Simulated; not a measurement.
Effect of the nuclear size on neutral copernicium, [Rn] 5f14 6d10 7s2. All-electron calculation, Dirac Kohn-Sham, PBE, spin-unpolarised, spherical densities, finite nucleus; Fermi nuclear charge, rms radius 6.07 fm. Program: a radial shooting solver on a logarithmic mesh with Libxc functionals. The rms radius is varied about that value; shifts are against it.

rms radius (fm)  total energy shift (eV)  density at nucleus (e/bohr^3)  1s1/2 shift (meV)  2s1/2 shift (meV)  6s1/2 shift (meV)  6p1/2 shift (meV)  7s1/2 shift (meV)  6d5/2 shift (meV)  7p1/2 (empty) shift (meV)
5.1366                              -783                      4.086e+07            -279000             -59500               -296              -38.5              -29.8               11.9                       1.20
5.7862                              -240                      3.659e+07             -85400             -18200              -90.7              -11.9              -9.11               3.65                      0.367
6.0716                                 0                      3.499e+07              0.000              0.000              0.000              0.000              0.000              0.000                      0.000
6.5816                               431                      3.246e+07             154000              32700                163               21.4               16.3              -6.56                     -0.656
6.8306                               643                      3.136e+07             229000              48700                242               31.9               24.3              -9.77                     -0.976

Slopes of the eigenvalues against <r^2> in GHz/fm^2, as finite differences over the two radii next to the reference (eigenvalue slopes, not the field-shift constants of lines): 1s1/2 5870000, 2s1/2 1250000, 6s1/2 6220, 6p1/2 818, 7s1/2 625, 6d5/2 -251, 7p1/2 (empty) -25.2.

Run times: 5 timed runs behind this took 0.3 s of wall time each, on one thread (processor not recorded).
